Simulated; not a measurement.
def2 core potentials replace the inner electrons of Sn.

Cartesian coordinates (Å):
```xyz
54

Sn     2.8266     0.1267    -0.2113
Sn     1.0932     2.9037     0.1863
Sn    -2.1605     2.8210    -0.2905
Sn    -3.7253    -0.0414     0.1419
Sn    -2.0204    -2.8275    -0.2492
Sn     1.2350    -2.7304     0.2337
O      2.0501     1.4379     1.3019
O     -0.6981     2.9474     1.2564
O     -2.9585     1.5589     1.2342
O     -2.8846    -1.5870     1.2586
O     -0.5530    -2.8498     1.2988
O      2.1566    -1.2167     1.3297
Sn     1.4700     0.1052     2.8780
Sn    -1.5265     1.7384     2.8340
Sn    -1.4460    -1.6705     2.8610
O     -0.4932     0.0492     2.0442
O      0.3698     1.6874     3.8560
O     -2.3779     0.0204     3.8212
O      0.4627    -1.5347     3.8552
O      1.9633     1.6743    -1.3234
O     -0.3767     2.9319    -1.3628
O     -3.0615     1.2943    -1.3872
O     -2.9922    -1.3603    -1.3678
O     -0.2356    -2.8729    -1.3192
O      2.0108    -1.4723    -1.2903
Sn     0.5251     1.7460    -2.9196
Sn    -2.3903    -0.0262    -2.9497
Sn     0.6018    -1.6613    -2.8919
O     -0.4352     0.0274    -2.1047
O     -1.3685     1.5864    -3.9516
O     -1.2925    -1.6024    -3.9301
O      1.5053     0.0578    -3.8411
H      1.8970     4.4055     0.3281
H     -3.0481     4.2721    -0.4556
H     -5.4300    -0.0815     0.2570
H     -2.8390    -4.3216    -0.3857
H      2.1131    -4.1885     0.3930
H      2.8755     0.1538     3.8638
H     -2.2839     2.9604     3.7719
H     -2.1404    -2.9124     3.8206
H      0.7193     2.3521     4.4801
H     -3.1013     0.0099     4.4767
H      0.7941    -2.0869     4.5889
H      1.2039     2.9900    -3.8887
H     -3.8056    -0.0692    -3.9201
H      1.3453    -2.8824    -3.8424
H     -1.7627     2.2370    -4.5640
H     -1.6603    -2.2904    -4.5176
H      1.9846     0.0625    -4.6917
C      4.9502     0.1080    -0.2502
C      5.6216    -0.6912     0.5951
H      5.4467     0.7766    -0.9730
H      5.1210    -1.3568     1.3184
H      6.7259    -0.7077     0.5948
```
Charge +2, spin multiplicity 1.

Task: What is the computed vertical electron affinity (Delta-SCF), LUMO, HOMO–LUMO gap, HOMO and total energy (PBE-D3(BJ)/def2-SVP)?

Result: 
| Quantity | Result |
|---|---|
| vertical electron affinity (Delta-SCF) | 6.76 eV |
| LUMO | -8.22 eV |
| HOMO–LUMO gap | 3.72 eV |
| HOMO | -11.93 eV |
| total energy | -113249.18 eV |
